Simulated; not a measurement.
Results of a calculation; reference values are marked as such.
Th2+, 88 electrons, occupied as [Rn] 6d1 7p1 (not the ground configuration).

Level of theory: Dirac Kohn-Sham, PBE, spin-unpolarised, spherical densities, point nucleus; open shells fill j = l - 1/2 first (a radial shooting solver on a logarithmic mesh with Libxc functionals).

Energy parts (eV):
| part | energy |
|---|---|
| total | -722073.00 |
| kinetic | 875897.70 |
| electron-nucleus | -1854304.80 |
| Hartree | 268826.36 |
| exchange-correlation | -12492.26 |

Orbitals (lengths in bohr, moments of r in powers of bohr; r(max) is where P^2 peaks):
orbital  occ.  eigenvalue (eV)      <r>    r(max)      <r^2>   <1/r>
1s1/2       2        -109832.4  0.01409  0.008434  0.0002780   118.3
2s1/2       2        -20355.86  0.05842   0.05016   0.004113   29.75
2p1/2       2        -19610.07  0.04745   0.03601   0.002849   29.64
2p3/2       4        -16175.18  0.05741   0.04469   0.004017   22.21
3s1/2       2        -5112.018   0.1520    0.1414    0.02660   10.84
3p1/2       2        -4774.407   0.1430    0.1311    0.02397   10.74
3p3/2       4        -3987.638   0.1610    0.1484    0.03013   8.775
3d3/2       4        -3450.780   0.1390    0.1144    0.02268   8.678
3d5/2       6        -3289.441   0.1443    0.1190    0.02432   8.274
4s1/2       2        -1296.557   0.3314    0.3154     0.1241   4.639
4p1/2       2        -1145.717   0.3303    0.3116     0.1243   4.525
4p3/2       4        -942.9508   0.3663    0.3455     0.1525   3.850
4d3/2       4        -702.0392   0.3643    0.3337     0.1530   3.667
4d5/2       6        -664.5601   0.3753    0.3436     0.1621   3.526
4f5/2       6        -348.6086   0.3676    0.2942     0.1589   3.248
4f7/2       8        -339.0541   0.3731    0.2986     0.1635   3.195
5s1/2       2        -297.3464   0.6979    0.6608     0.5445   2.037
5p1/2       2        -240.0078   0.7287    0.6821     0.5963   1.924
5p3/2       4        -193.5583   0.8077    0.7537     0.7320   1.678
5d3/2       4        -109.8569   0.9133    0.8214     0.9474   1.453
5d5/2       6        -103.0199   0.9416    0.8453      1.007   1.402
6s1/2       2         -60.8530    1.531     1.414      2.614  0.8673
6p1/2       2         -44.2235    1.703     1.544      3.247  0.7713
6p3/2       4         -36.1766    1.910     1.724      4.083  0.6751
6d3/2       1         -16.8757    2.637     2.246      7.906  0.4827
6d5/2       0         -16.1501    2.729     2.324      8.465  0.4653
7p1/2       1         -12.2649    4.100     3.765      18.68  0.3081
7p3/2       0         -10.9386    4.506     4.169      22.53  0.2787

The highest occupied level is 7p1/2 at -12.265 eV. The configuration is held as typed, so some empty levels lie below it. The density falls to 0.001 e/bohr^3 at r = 4.80 bohr.

Run on one thread of a shared host, so times are rough (Arm Neoverse N1): 0.28 s of CPU time, 0.28 s wall, 14 iterations on 2626 mesh points.
